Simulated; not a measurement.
`BB(N)[SiH3]` + `C=NC=N` → `C=N/C=N/[SiH3]` + `BBN`  (cleavage of the Si–B bond)

Calculated with an electronic-structure code (gas phase, PBE0-D4/def2-TZVP geometries, no zero-point term in ΔE). CCSD(T)/CBS is the MP2 limit (def2-TZVPP, def2-QZVPP) plus CCSD(T) − MP2 in def2-TZVPP, frozen cores. DFT in def2-TZVPP. One conformer a species, not always the lowest.

`BB(N)[SiH3]`:

Z-matrix (Å, degrees):
```
Si
B 1 2.048
H 1 1.496 2 109.2
H 1 1.490 2 112.4 3 119.4
H 1 1.490 2 112.4 3 -119.4
N 2 1.390 1 116.2 3 -0.2
B 2 1.645 1 111.5 3 179.9
H 6 1.007 2 123.5 1 -180.0
H 6 1.007 2 123.5 1 0.0
H 7 1.201 2 121.7 1 85.0
H 7 1.201 2 121.7 1 -85.1
```

`C=NC=N`:

```xyz
8

C     0.436   -1.312    0.288
N     0.175   -0.376   -0.522
C    -0.293    0.822    0.047
N    -0.595    1.846   -0.620
H     0.312   -1.217    1.374
H     0.802   -2.263   -0.095
H    -0.393    0.845    1.140
H    -0.445    1.655   -1.613
```

`C=N/C=N/[SiH3]`:

```xyz
11

C     0.495   -2.387    0.470
N     1.238   -1.369    0.487
C     0.662   -0.104    0.407
N    -0.130    0.239   -0.513
Si   -0.765    1.842   -0.693
H    -0.598   -2.318    0.446
H     0.948   -3.376    0.478
H     1.034    0.566    1.196
H    -0.305    2.760    0.394
H    -0.331    2.387   -2.004
H    -2.247    1.759   -0.668
```

`BBN`:

```xyz
8

B     0.438    1.333   -0.103
B    -0.375   -0.109   -0.265
N    -0.125   -1.329    0.354
H     0.102    2.172    0.688
H     1.332    1.650   -0.840
H    -1.313   -0.082   -1.029
H    -0.681   -2.150    0.186
H     0.622   -1.486    1.009
```

```json
{"species": "`BB(N)[SiH3]`", "ωB97M-V energy (Eh)": "-398.10568"}
{"species": "`C=NC=N`", "ωB97M-V energy (Eh)": "-188.07675"}
{"species": "`C=N/C=N/[SiH3]`", "ωB97M-V energy (Eh)": "-478.76856"}
{"species": "`BBN`", "ωB97M-V energy (Eh)": "-107.43301"}
```

Q: Work out ΔE.

A: ΔE = (-478.76856) + (-107.43301) − (-398.10568) − (-188.07675) = -0.01914 Eh = -0.52 eV. CCSD(T)/CBS gives -0.48 eV.

Largest T1 diagnostic among the species: 0.015.

In def2-TZVPP, CCSD(T) changes the Hartree–Fock value by +0.26 eV (the triples alone add +0.03 eV) and MP2 changes it by +0.15 eV. From PBE to PBE0 (25 % exact exchange), in def2-TZVPP and without D4, ΔE moves by −0.06 eV.

Wall-clock times of runs on species here (8 to 11 atoms): PBE0-D4/def2-TZVPP single point (4 runs), 1.9 to 2.6 s each on 2 to 4 threads; B97M-V/def2-TZVPP single point (3 runs), 5.5 to 7 s each on 2 threads; wB97M-V/def2-TZVPP single point (4 runs), 6.5 to 11 s each on 2 to 4 threads; PBE0-D4/def2-TZVP relaxation (4 runs), 13 to 48 s each on 2 to 4 threads; PBE0-D4/def2-TZVP vibrational analysis (3 runs), 49 to 98 s each on 2 threads; CCSD(T)/def2-TZVPP single point (4 runs), 17 s to 2.7 min each on 2 to 4 threads. They ran on Arm Neoverse V1 or Intel Xeon Platinum 8581C (where recorded). Some hosts were shared with other jobs. The program was a development build.
